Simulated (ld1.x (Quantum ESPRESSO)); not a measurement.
**LDA (PZ) ultrasoft dataset for Os, fully relativistic all-electron reference.**

ld1.x (Quantum ESPRESSO) 7.5 input, shortened:

```
&input
   title='Os', zed=76., rel=2, dft='PZ', iswitch=3,
   config='[Xe] 4f14 5d6 6s2 6p0', rel_dist='average'
 /
 &inputp
   pseudotype=3, tm=.true., lloc=-2, rcloc=1.40,
   nlcc=.true., rcore=1.80,
   which_augfun='PSQ', rmatch_augfun_nc=.true.
 /
6
6S  1  0   2.00   0.00  1.80  2.05  0.0
6S  1  0   0.00   0.35  1.80  2.05  0.0
5P  2  1   6.00   0.00  1.60  1.80  0.0
6P  3  1   0.00   0.00  1.60  1.80  0.0
5D  3  2   6.00   0.00  1.65  1.95  0.0
5D  3  2   0.00   0.55  1.65  1.95  0.0
 &test
   configts(1)='5p6 5d6 6s2 6p0'
 /
```

Open shells are filled in proportion to 2j + 1 (rel_dist='average').

Question: Does this generation succeed?

Answer: No. ld1.x (Quantum ESPRESSO) 7.5 stopped with "chargeps: negative rho": the pseudo-density turned negative during the self-consistent test, most likely because a state had been found with a wrong node count and its wave set to zero before. Before that it printed "Warning: n=1, l=0 expected 0 nodes, found 1".

Time and hardware: the run behind this lasted 0.66 s of wall time on one thread (processor not recorded).
